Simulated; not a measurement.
U2+, 90 electrons, occupied as [Rn] 5f3.5 7p0.5 (fractional occupations, a model configuration). Calculated with a radial shooting solver on a logarithmic mesh with Libxc functionals: scalar-relativistic Kohn-Sham, r2SCAN, spin-unpolarised, spherical densities, finite nucleus; meta-GGA in the generalised Kohn-Sham scheme; Fermi nuclear charge, rms radius 5.8571 fm.

Local quantities along the radius. ELF = 1/(1 + alpha^2) is the electron localisation function; alpha = (tau - tau_W)/tau_unif compares the Pauli kinetic energy density with that of the uniform gas; -r V(r) is the screened charge that the Kohn-Sham potential presents (atomic units); s = |grad rho|/(2 (3 pi^2)^(1/3) rho^(4/3)) is the reduced gradient. tau is taken from the large components.

r (bohr)	ELF	alpha	-r V(r)	s
0.0007543	1.000	0.01890	91.58	1.076
0.001047	1.000	0.02151	91.39	0.9128
0.001442	0.999	0.02541	91.13	0.7966
0.002002	0.999	0.03180	90.77	0.7151
0.002757	0.998	0.04239	90.28	0.6674
0.003796	0.996	0.06171	89.62	0.6487
0.00527	0.990	0.1020	88.72	0.6584
0.007257	0.965	0.1915	87.56	0.6941
0.01007	0.849	0.4211	85.99	0.7400
0.01387	0.537	0.9277	83.87	0.7184
0.01926	0.335	1.408	81.24	0.5031
0.02652	0.493	1.014	78.01	0.2944
0.03652	0.725	0.6157	74.04	0.3229
0.0507	0.664	0.7110	68.97	0.4537
0.06982	0.367	1.315	63.02	0.3993
0.09693	0.529	0.9431	56.29	0.2013
0.1335	0.700	0.6553	48.91	0.3561
0.1838	0.348	1.370	40.80	0.4213
0.2552	0.544	0.9151	32.77	0.1532
0.3514	0.698	0.6583	25.23	0.3909
0.4878	0.328	1.433	18.47	0.5239
0.6718	0.575	0.8599	13.48	0.3155
0.9252	0.543	0.9179	9.267	0.5371
1.284	0.388	1.256	6.249	0.5231
1.769	0.613	0.7937	4.492	0.6655
2.455	0.379	1.281	3.240	1.354
3.381	0.021	6.825	2.678	2.231
4.694	0.032	5.538	2.542	1.730
6.464	0.049	4.402	2.364	3.957
8.901	0.004	16.49	2.152	13.55

On this mesh the ELF has minima near r = 0.019, 0.070, 0.22, 0.49, 1.3 bohr, which separate the shells, and maxima near 0.043 (0.74), 0.13 (0.70), 0.30 (0.70), 0.79 (0.65), 1.8 (0.61).

Timing: the calculation behind this took 0.18 s of wall time on one thread (processor not recorded).
